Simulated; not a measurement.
The gradient vanishes at this geometry of [SiH4]+.

```xyz
5

Si    -0.0001    -0.0001     0.0000
H     -0.2770    -0.4797     1.4098
H     -0.2770    -0.4797    -1.4098
H      1.4978    -0.2252     0.0000
H     -0.9439     1.1846     0.0000
```
Charge +1, spin multiplicity 2.

Problem. A frequency calculation with Hartree-Fock/def2-TZVP, unrestricted as run follows. What does it show?

Solution. Saddle of order 2, 2791i, 2787i cm⁻¹. Harmonic wavenumbers (cm⁻¹): 2791i, 2787i, 747, 752, 941, 1580, 1581, 1896, 2127. The lowest imaginary mode moves mainly H2, H3, H4, H5. Stepping along it and relaxing lowers the energy by 25.4 kcal/mol: one Si–H bond opens, leaving an H atom loosely bound to SiH3+, in a shape that is trigonal monopyramidal (that point against this one: H–Si 1.46/2.05 against 1.51 Å; sorted bond angles differing by up to 22°, perhaps another electronic state), and the point group is then C3v (minimum). Another start of this set ends 10.3 kcal/mol lower than the final point (a complex of SiH2+ with H2: two Si–H bonds broken, an H–H bond formed; Cs). At the final point <S²> = 0.75. At the first point: Imaginary wavenumbers larger in size than every real stretch are suspect here; they may come from a determinant near an instability or a nearby crossing of states.
